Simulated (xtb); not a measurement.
The xtb input, for hydrogen cyanide in its bent triplet state (an excited state; the ground state is a linear singlet):
```
$ xtb mol.xyz --gfn 2 --uhf 2 --vomega --json

# file mol.xyz
3

C     -0.45270886     0.35757152    -0.08821317
N      0.58114433    -0.25990983     0.07503626
H     -1.35175721    -0.32606026     0.00402514
```

Question: Estimate the vertical ionisation energy (with the method's empirical shift) that GFN2-xTB (xtb) returns for this input.

Answer: 8.97 eV

Question: Give the vertical electron affinity (with the method's empirical shift) at the level GFN2-xTB.

Answer: 2.18 eV
